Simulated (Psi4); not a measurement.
H12O6Ti, charge +3, doublet (typed; the unrestricted solution is spin-contaminated), at a GFN2-xTB geometry (such geometries of metal compounds can be far from the true shape), with bond 19-17 at 2.0 times its length.

The Psi4 input:
```
memory 2 GB

molecule mol {
3 2
Ti    0.000000   -0.000000    0.000000
O    -0.627959    1.694347   -0.916779
H    -1.523785    2.085312   -0.970296
H    -0.072977    2.323388   -1.422996
O     1.556872    1.053938    0.755640
H     1.513752    1.939292    1.173063
H     2.507928    0.826376    0.799576
O     1.045118   -0.451525   -1.676151
H     1.965747   -0.768596   -1.776801
H     0.720005   -0.395730   -2.598724
O    -1.045118    0.451525    1.676151
H    -1.965747    0.768596    1.776801
H    -0.720005    0.395730    2.598724
O    -1.556872   -1.053938   -0.755640
H    -1.513752   -1.939292   -1.173063
H    -2.507928   -0.826376   -0.799576
O     0.627959   -1.694347    0.916779
H     0.072977   -2.323388    1.422996
H     2.419610   -2.476278    1.023813
}

set {
  basis def2-svp
  reference uks
}

energy('b3lyp')
print_variables()
```

**Question.** Predict the number of basis functions from B3LYP/def2-SVP run with Psi4.

**Answer.** 175

**Question.** What nuclear repulsion energy does B3LYP/def2-SVP give?

**Answer.** 622.3331 Eh

**Question.** Give the total energy at the level B3LYP/def2-SVP.

**Answer.** -1306.5167 Eh

**Question.** What <S^2> does B3LYP/def2-SVP give?

**Answer.** 0.891

These values belong to the state on which the SCF converged, which isn't shown to be the lowest.

**Question.** Roughly what does it cost on one core?

**Answer.** about 2.3 core-minutes (a rough figure).
